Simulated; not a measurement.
Reactions of `[SiH3][O][Mg][Cl]`.

Gas-phase electronic energies from the program, PBE0-D4/def2-TZVP geometries. CCSD(T)/CBS adds triple-zeta CCSD(T) − MP2 to the extrapolated MP2 energy (def2 sets, frozen cores). This one scheme is used for every species. Functionals use def2-TZVPP. B3LYP here is the variant with VWN-RPA as its local correlation; programs differ in this. def2 core potentials past Kr. For Br, Cd, Mg outer-core shells are correlated without core-valence functions, which leaves a few kJ/mol of doubt a bond. Scalar relativity is left out up to krypton. One conformer a species, not always the lowest.

| reaction | CCSD(T)/CBS(def2) (kJ/mol) |
| --- | --- |
| `[SiH3][O][Mg][Cl]` + `[SiH3]N[SiH3]` → `[SiH3][N]([SiH3])[Mg][Cl]` + `O[SiH3]` | ? |
| `[SiH3][O][Mg][Cl]` + `C#CCOC` → `C[O][Mg][O][SiH3]` + `C#CCCl` | 71 |
| `[SiH3][O][Mg][Cl]` + `O[SiH3]` → `[SiH3][O][Mg][O][SiH3]` + HCl | ? |
| `[SiH3][O][Mg][Cl]` + `[SiH3][O][Cd][Br]` → `[SiH3][O][Mg][O][SiH3]` + `[Cl][Cd][Br]` | -55 |
| `[SiH3][O][Mg][Cl]` + `OC1CC1` → `OC1([SiH3])CC1` + `[OH][Mg][Cl]` | 128 |
| `[SiH3][O][Mg][Cl]` + NH₃ → `[NH2][Mg][O][SiH3]` + HCl | 142 |
| `[SiH3][O][Mg][Cl]` + CH₃OH → `C[O][Mg][Cl]` + `O[SiH3]` | 38 |
| `[SiH3][O][Mg][Cl]` + HCl → `[Cl][Mg][Cl]` + `O[SiH3]` | -39 |
| `[SiH3][O][Mg][Cl]` + `FB(F)C[SiH3]` → `[F][Mg][O][SiH3]` + `FB(Cl)C[SiH3]` | ? |
| `[SiH3][O][Mg][Cl]` + H₂O → `[OH][Mg][Cl]` + `O[SiH3]` | 40 |

Task: Fill in the missing values. (Estimate.)

Result: The calculation gave: `[SiH3][O][Mg][Cl]` + `[SiH3]N[SiH3]` → `[SiH3][N]([SiH3])[Mg][Cl]` + `O[SiH3]`: +58.4 kJ/mol; `[SiH3][O][Mg][Cl]` + `O[SiH3]` → `[SiH3][O][Mg][O][SiH3]` + HCl: +38.4 kJ/mol; `[SiH3][O][Mg][Cl]` + `FB(F)C[SiH3]` → `[F][Mg][O][SiH3]` + `FB(Cl)C[SiH3]`: +82.9 kJ/mol.

Largest T1 diagnostic: 0.013, for `[SiH3][O][Cd][Br]`.

Wall times of runs on species here (2 to 13 atoms): PBE0-D4/def2-TZVPP single point (23 runs), 0.2 to 5.5 s each on 2 to 4 threads; PBE0-D4/def2-TZVP relaxation (23 runs), 0.65 to 90 s each on 2 to 4 threads; CCSD(T)/def2-TZVPP single point (23 runs), 0.25 s to 4.7 min each on 2 to 4 threads, plus one NVIDIA H100 GPU for one of the runs; PBE0-D4/def2-TZVP vibrational analysis (20 runs), 0.8 s to 2.9 min each on 2 to 4 threads. They ran on various AMD EPYC, Arm Neoverse and Intel Xeon processors (where recorded). Some hosts and some GPUs were shared with other jobs. The program was a development build.
